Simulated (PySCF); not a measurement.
Point groups of optimised structures. Method used: PBE0/pcSseg-1 in PySCF (dipole) on a GFN2-xTB geometry, gas phase. The symmetry is that of the one conformer found, every atom within 0.08 Å of its image; none is proved a minimum here.

Q: Point group, rotor type and polarity of `[F:1][C:2]([F:3])([F:4])[S:5]/[CH:6]=[CH:7]/[SiH2:8][S:9][SiH3:10]` with C2–S5–C6–C7 -4°, C6–C7–Si8–S9 12°, C7–Si8–S9–Si10 73°?

A: C1; near-prolate asymmetric top; symmetry number 1; this conformer is chiral (no improper operation); dipole 1.36 D.

Q: What symmetry has `[CH3:1][O:2][SiH2:3]/[CH:4]=[C:5](\[CH2:6][Cl:7])[SiH2:8][Cl:9]` with C1–O2–Si3–C4 -179°, O2–Si3–C4–C5 179°, C4–C5–C6–Cl7 100°, C4–C5–Si8–Cl9 115°?

A: C1; asymmetric top; symmetry number 1; this conformer is chiral (no improper operation); dipole 2.62 D.

Q: Point group, rotor type and polarity of `C[Si](C)(C)c1cccpc1`?

A: Cs; asymmetric top; symmetry number 1; 2 operations, which sort the 23 atoms into 18 sets; dipole 1.89 D, in the ab plane, which is the mirror; A, B, C = 1747, 589.8, 515.4 MHz.

Timing: 3 timed runs behind this (PBE0/pcSseg-1 NMR shielding; inputs of 17 to 23 atoms) took 45 s to 2.8 min of wall time each, on one thread of Intel Xeon 6975P-C or Intel Xeon Platinum 8375C (where recorded). Some hosts were shared with other jobs.
